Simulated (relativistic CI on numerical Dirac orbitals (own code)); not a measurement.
Calculated at this level of theory: Dirac-Coulomb-Breit CI, orbitals from a KLI potential per configuration, QED by a radiative potential, unscaled Slater integrals (own radial code, finite nucleus).

The strongest absorption lines from the ground level of an ion, among the configurations computed and to levels below about 35800 eV (vacuum wavelength in Å, gf): 0.3501 (0.37), 0.4359 (0.52), 0.4361 (0.92), 0.4362 (1.7), 0.4533 (0.4), 0.4699 (0.57), 0.6004 (2.1), 1.3752 (1.1).

Q: Which ion is it?
A. Sg101+
B. Sg97+
C. Th83+
D. Sg99+

A: D. Sg99+ has 7 electrons and the ground level 2s2 2p3 2P°_3/2; the strongest line goes to 2s2 2p2 3d 2D_5/2. The pattern of lines fixes the number of electrons, and along that sequence the line energies rise steadily with the charge (about as its square where n changes within one kind of shell, about linearly where n is kept but much faster in heavy ions where fine structure, which grows about as Z⁴, sets the gap, and irregularly where shells cross), which fixes Z. Configurations outside the model, such as inner-shell arrays, can give stronger lines. At this charge energies of transitions that change n are usually good to better than 1 %, and those within a shell (Δn = 0) to a few per cent.

LS names give the leading component of a level, which can be under half, so a name can repeat, a term be missing and a line seem to break the LS rules.

The calculation behind this needed 0.78 s of wall time on one thread (processor not recorded).
